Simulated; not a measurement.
Program: an electronic-structure code. Geometries: PBE0-D4/def2-TZVP. ΔE: electronic, gas phase. CBS: MP2 limit from def2 TZ/QZ plus the TZ coupled-cluster correction, frozen cores. This one scheme is used for every species. DFT in def2-TZVPP. For Ga, Ge outer-core shells are correlated without core-valence functions, which leaves a few kJ/mol of doubt a bond. Scalar relativity is left out up to krypton. One conformer a species, not always the lowest. Close contacts that the SMILES don't draw, and that count in the energies: Ga···O 2.24 Å in `O[SiH]([GeH3])[CH2][GaH2]`; Ga···O 2.24 Å in `O[SiH2][CH2][GaH2]`.

Consider the cleavage of the Ge–Si bond: `O[SiH]([GeH3])[CH2][GaH2]` + `N[SiH2][SiH3]` → `[SiH3][SiH2][NH][GeH3]` + `O[SiH2][CH2][GaH2]`.

CCSD(T)/CBS gives +3.4 kJ/mol.

(1) Another level gave -16.0 kJ/mol. Which?
A. SCS-MP2/def2-TZVPP
B. LC-ωPBE/def2-TZVPP
C. CAM-B3LYP-D4/def2-TZVPP
D. HF/def2-TZVPP

Largest T1 diagnostic among the species: 0.013.

Answers

(1) D. HF/def2-TZVPP -16.0, LC-ωPBE 6.6, CAM-B3LYP-D4 2.0, SCS-MP2/def2-TZVPP -9.8 kJ/mol.

From BLYP to BHLYP (50 % exact exchange), in def2-TZVPP and without D4, ΔE moves by −11.0 kJ/mol. At CCSD(T), def2-SVP lies −13.0 kJ/mol from the extrapolated value and def2-TZVPP −4.8 kJ/mol. Leaving LDA and LC-ωPBE aside and taking each functional with its dispersion term where it has one, the values, not all of them listed here, spread over 19.4 kJ/mol, from B2PLYP to PBE-D4.

CCSD(T)/CBS has its own doubt, a few kJ/mol and more with outer-core shells, so smaller differences from it don't rank the levels.

Wall-clock times of runs on species here (10 to 14 atoms): PBE0-D4/def2-TZVPP single point (4 runs), 1.6 to 7.5 s each on 2 to 4 threads, plus one NVIDIA H100 GPU for one of the runs; PBE0-D4/def2-TZVP vibrational analysis (3 runs), 63 s to 2.7 min each on 2 to 4 threads, plus one NVIDIA H100 GPU for 2 of the runs. They ran on AMD EPYC 7R13 or AMD EPYC 9R45 (where recorded). Some hosts and some GPUs were shared, so the times are rough. The program was a development build.
